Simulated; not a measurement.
Values are calculated unless marked as measured or tabulated.
Ho VII, 61 electrons, occupied as [Kr] 4d10 4f9 5s2 5p4. Code: a radial shooting solver on a logarithmic mesh with Libxc functionals. Model: Dirac Kohn-Sham, PBE, spin-unpolarised, spherical densities, finite nucleus; open shells fill j = l - 1/2 first; Fermi nuclear charge, rms radius 5.2022 fm.

Normalised radial functions P(r) = r R(r) (large component), r in bohr:

r,5s1/2,5p1/2,4f5/2
0.0007472,0.0407,0.0029,0.0000
0.000863,0.0457,0.0034,0.0000
0.0009887,0.0510,0.0040,0.0000
0.001142,0.0572,0.0047,0.0000
0.001319,0.0640,0.0055,0.0000
0.001511,0.0710,0.0065,0.0000
0.001745,0.0791,0.0077,0.0000
0.002015,0.0878,0.0092,0.0000
0.002309,0.0967,0.0109,0.0000
0.002666,0.1066,0.0130,0.0000
0.003079,0.1170,0.0157,0.0000
0.003528,0.1271,0.0187,0.0000
0.004074,0.1379,0.0227,0.0000
0.004668,0.1479,0.0271,0.0000
0.00539,0.1578,0.0329,0.0000
0.006225,0.1665,0.0400,0.0000
0.007132,0.1730,0.0480,0.0000
0.008237,0.1773,0.0581,0.0000
0.009513,0.1778,0.0703,0.0000
0.0109,0.1739,0.0837,0.0001
0.01259,0.1639,0.1003,0.0001
0.01454,0.1465,0.1194,0.0002
0.01665,0.1224,0.1395,0.0003
0.01923,0.0879,0.1627,0.0005
0.02221,0.0440,0.1870,0.0009
0.02545,-0.0058,0.2098,0.0014
0.02939,-0.0653,0.2318,0.0023
0.03394,-0.1283,0.2489,0.0038
0.03889,-0.1863,0.2573,0.0060
0.04491,-0.2389,0.2539,0.0096
0.05186,-0.2736,0.2336,0.0153
0.05942,-0.2812,0.1951,0.0234
0.06862,-0.2543,0.1316,0.0363
0.07862,-0.1910,0.0503,0.0541
0.0908,-0.0849,-0.0538,0.0811
0.1049,0.0520,-0.1662,0.1193
0.1201,0.1914,-0.2654,0.1682
0.1387,0.3214,-0.3428,0.2366
0.1602,0.3991,-0.3696,0.3241
0.1836,0.3959,-0.3317,0.4250
0.212,0.2943,-0.2173,0.5495
0.2448,0.0983,-0.0362,0.6873
0.2805,-0.1404,0.1689,0.8216
0.324,-0.3896,0.3761,0.9569
0.3741,-0.5616,0.5180,1.0717
0.4286,-0.5942,0.5476,1.1484
0.495,-0.4612,0.4435,1.1850
0.5717,-0.1724,0.2082,1.1712
0.655,0.1879,-0.0965,1.1141
0.7564,0.5783,-0.4450,1.0147
0.8736,0.8925,-0.7519,0.8867
1.001,1.0632,-0.9519,0.7509
1.156,1.0890,-1.0376,0.6025
1.324,0.9826,-0.9972,0.4668
1.529,0.7785,-0.8511,0.3360
1.766,0.5427,-0.6457,0.2254
2.024,0.3416,-0.4452,0.1434
2.337,0.1821,-0.2649,0.0812
2.699,0.0827,-0.1363,0.0410
3.092,0.0332,-0.0625,0.0190
3.571,0.0103,-0.0228,0.0072
4.124,0.0025,-0.0067,0.0023
4.725,0.0005,-0.0017,0.0006
5.457,0.0001,-0.0003,0.0001

5s1/2: eigenvalue -129.27 eV, 4 radial nodes at r = 0.0251, 0.0995, 0.259, 0.612 bohr, <r> = 1.20 bohr, 90 % of the charge inside 1.70 bohr. 5p1/2: eigenvalue -105.89 eV, 3 radial nodes at r = 0.0845, 0.251, 0.629 bohr, <r> = 1.30 bohr, 90 % of the charge inside 1.86 bohr. 4f5/2: eigenvalue -90.343 eV, 0 radial nodes, <r> = 0.721 bohr, 90 % of the charge inside 1.20 bohr.

Timing: the run behind this took 0.22 s of wall time on one thread (processor not recorded).
